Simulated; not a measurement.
The nuclear charge of the mendelevium ion Md+ is varied continuously with 100 electrons held in [Rn] 5f13 7s1. All-electron calculation, scalar-relativistic Kohn-Sham, BLYP, spin-polarised, spherical densities, finite nucleus; open shells are filled with parallel spins first (spin-orbit coupling, left out, can overturn this in heavy ions); Fermi nuclear charge, rms radius 5.89 fm (estimated from 0.836 A^(1/3) + 0.57 fm). Program: a radial shooting solver on a logarithmic mesh with Libxc functionals. By the Hellmann-Feynman theorem dE/dZ = E(electron-nucleus)/Z, the electronic potential at the nucleus (averaged over a nucleus of fixed radius). The scalar-relativistic energy here is not variational (the density holds large components alone), so the two differ by a part that grows with Z.

Z      E (hartree)  E(electron-nucleus)/Z (hartree)  HOMO  e(HOMO) (eV)  <r> HOMO (bohr)
100.5  -35149.6766                         -901.297    5f        -5.333            1.138
101    -35609.5691                         -909.491    7s        -9.993            3.424
101.5  -36073.7251                         -917.734    7s       -14.045            3.195
102    -36542.1745                         -926.035    7s       -18.443            3.011

The central difference of E at Z = 101 is -924.048 hartree, to compare with the third column; the second derivative is -17.1 hartree. No converged solution with all levels bound was reached at Z = 100.

Time and hardware: 5 timed runs behind this (1 unconverged or failed) lasted 0.35 to 3 s of wall time each (median 0.35 s), on one thread (processor not recorded).
